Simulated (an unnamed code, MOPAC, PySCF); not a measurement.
Isomers of CH7B3. Isolated molecules, 0 K electronic values unless said otherwise. One relaxed conformer stands for each flexible species; it need not be the lowest. Strings in code marks are SMILES.

Quantity: electronic energy of isomers of CH7B3 relative to `BC(B)B`, in kJ/mol. Semi-empirical values (MOPAC) are differences of heats of formation.

Level 1: frozen-core CCSD(T)/cc-pVTZ // B3LYP-D3(BJ)/def2-TZVP (unnamed code)
Level 2: PBE-D3(BJ)/def2-TZVP // B3LYP-D3(BJ)/def2-TZVP (PySCF)
Level 3: M06-2X/6-31G* // B3LYP-D3(BJ)/def2-TZVP (PySCF)
Level 4: PM6 // B3LYP-D3(BJ)/def2-TZVP (MOPAC)

```json
[
 {"species": "`BB(B)C`", "level 1": "75.6", "level 2": "60.3", "level 3": "88.4", "level 4": "106.4"},
 {"species": "`BBBC`", "level 1": "…", "level 2": "…", "level 3": "77.1", "level 4": "…"},
 {"species": "`BBCB`", "level 1": "58.6", "level 2": "54.1", "level 3": "67.0", "level 4": "77.2"}
]
```

**Question.** Fill in the missing entries.

**Answer.** 
- `BBBC`, level 1: 63.6
- `BBBC`, level 2: 43.7
- `BBBC`, level 4: 96.9
